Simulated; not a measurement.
One change: `[SiH3]C1CC1` becomes `[SiH3][C@H]1C[C@@H]1Cl`.

PBE0-D4/def2-TZVP geometries, multiplicity 1.

| property | `[SiH3]C1CC1` |
| --- | --- |
| HOMO energy (PBE0/def2-TZVPP) / eV | -8.31 |
| HOMO–LUMO gap (ωB97M-V/def2-TZVPP) / eV | 12.99 |
| HOMO energy (PBE/def2-TZVPP) / eV | -7.06 |
| HOMO energy (ωB97M-V/def2-TZVPP) / eV | -10.57 |
| size of the dipole moment (PBE/def2-TZVPP) / D | 1.01 |
| HOMO energy (B3LYP/def2-TZVPP) / eV | -8.08 |

Question: What does the change do to each property? (Best estimate.)

Answer: Computed: 
```csv
property,`[SiH3][C@H]1C[C@@H]1Cl`,shift
HOMO energy (PBE0/def2-TZVPP) / eV,-7.80,0.51
HOMO–LUMO gap (ωB97M-V/def2-TZVPP) / eV,12.22,-0.77
HOMO energy (PBE/def2-TZVPP) / eV,-6.51,0.55
HOMO energy (ωB97M-V/def2-TZVPP) / eV,-10.02,0.55
size of the dipole moment (PBE/def2-TZVPP) / D,1.24,0.23
HOMO energy (B3LYP/def2-TZVPP) / eV,-7.56,0.52
```

With PBE0 the HOMO rises by 0.51 eV and the LUMO falls by 0.30 eV, so the gap narrows by about 0.81 eV. PBE moves the HOMO by 0.55 eV and ωB97M-V by 0.55 eV. Dipoles are sizes alone; their direction can turn.

B3LYP here is the variant with VWN-RPA as its local correlation; programs differ in this.

Positive LUMOs are unbound, so they and the gaps depend on the basis.

Wall times of runs on species here (12 atoms): PBE0-D4/def2-TZVPP single point (2 runs), 2.6 to 3.4 s each on 2 to 4 threads; PBE0-D4/def2-TZVP vibrational analysis, 3.2 min on 2 threads. They ran on AMD EPYC 7B13 or Intel Xeon Platinum 8488C. The hosts were shared with other jobs. The program was a development build.
